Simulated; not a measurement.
Computed with an electronic-structure code on PBE0-D4/def2-TZVP structures; ΔE is electronic, products minus reactants. CCSD(T)/CBS is the MP2 limit (def2-TZVPP, def2-QZVPP) plus CCSD(T) − MP2 in def2-TZVPP, frozen cores. This one scheme is used for every species. DFT in def2-TZVPP. B3LYP here is the variant with VWN-RPA as its local correlation; programs differ in this. HSE06 is defined as in plane-wave codes. Elements past krypton have def2 core potentials. For Sn outer-core shells are correlated without core-valence functions, which leaves a few kJ/mol of doubt a bond. One conformer a species, not always the lowest.

Reaction (formal hydrolysis of the Sn–C bond): `C=C[CH2][SnH2][F]` + H₂O → `[OH][SnH2][F]` + propene

```tsv
level	ΔE (kcal/mol)	difference from CCSD(T)/CBS
LDA (SPW92)	-7.7	0.4
PBE-D4	-8.3	-0.2
revPBE-D4	-8.1	0.0
BLYP-D4	-9.8	-1.7
r2SCAN-D4	-9.9	-1.8
B97M-V	-11.7	-3.6
PBE0-D4	-7.8	0.3
HSE06-D4	-7.8	0.3
BHLYP-D4	-9.6	-1.5
CAM-B3LYP-D4	-10.6	-2.5
ωB97X-V	-10.3	-2.2
ωB97M-V	-9.4	-1.3
B2PLYP	-10.6	-2.5
PBE-QIDH	-8.4	-0.3
PBE	-9.6	-1.5
revPBE	-10.1	-2.0
r2SCAN	-10.3	-2.2
PBE0	-9.0	-0.9
B3LYP	-11.5	-3.4
r2SCANh	-9.9	-1.8
r2SCAN0	-9.5	-1.4
HSE06	-8.9	-0.8
BHLYP	-11.6	-3.5
CAM-B3LYP	-11.9	-3.8
LC-ωPBE	-10.6	-2.5
RPA@PBE/def2-TZVPP	-8.4	-0.3
HF/def2-SVP	-11.7	-3.6
MP2/def2-SVP	-10.5	-2.4
CCSD/def2-SVP	-10.5	-2.4
CCSD(T)/def2-SVP	-10.3	-2.2
HF/def2-TZVPP	-13.2	-5.1
MP2/def2-TZVPP	-7.4	0.7
SCS-MP2/def2-TZVPP	-9.1	-1.0
CCSD/def2-TZVPP	-8.7	-0.6
HF/def2-QZVPP	-13.5	-5.4
MP2/def2-QZVPP	-7.4	0.7
SCS-MP2/def2-QZVPP	-9.2	-1.1
HF/CBS(def2)	-13.6	-5.5
MP2/CBS(def2)	-7.2	0.9
CCSD/CBS(def2)	-8.5	-0.4
CCSD(T)/CBS	-8.1	0
```

Largest T1 diagnostic among the species: 0.014.

At CCSD(T), def2-SVP lies −2.2 kcal/mol from the extrapolated value and def2-TZVPP −0.2 kcal/mol. In def2-TZVPP, CCSD(T) changes the Hartree–Fock value by +5.0 kcal/mol (the triples alone add +0.4 kcal/mol) and MP2 changes it by +5.8 kcal/mol. The D4 term adds +2.1 kcal/mol with B3LYP and +1.2 kcal/mol with PBE0; it sums over pairs of atoms, weighted by their polarisabilities, and B3LYP, whose exchange is more repulsive, gets the larger term.

CCSD(T)/CBS has its own doubt, a few kJ/mol and more with outer-core shells, so smaller differences from it don't rank the levels.

Wall-clock times of runs on species here (3 to 12 atoms): revPBE-D4/def2-TZVPP single point (4 runs), 0.2 to 2.5 s each on 2 to 4 threads; BHLYP-D4/def2-TZVPP single point (4 runs), 0.25 to 3.8 s each on 2 to 4 threads; CCSD(T)/def2-QZVPP single point, 1.4 s on 2 threads; wB97X-V/def2-TZVPP single point (4 runs), 0.5 to 9.5 s each on 2 to 4 threads; CCSD(T)/def2-TZVPP single point (4 runs), 0.3 s to 7 min each on 2 to 4 threads, plus one NVIDIA H100 GPU for one of the runs; PBE0-D4/def2-TZVP vibrational analysis (4 runs), 0.8 s to 3.5 min each on 2 to 4 threads. They ran on AMD EPYC 7R13 or Arm Neoverse V2 (where recorded). Some hosts and some GPUs were shared with other jobs. The program was a development build.
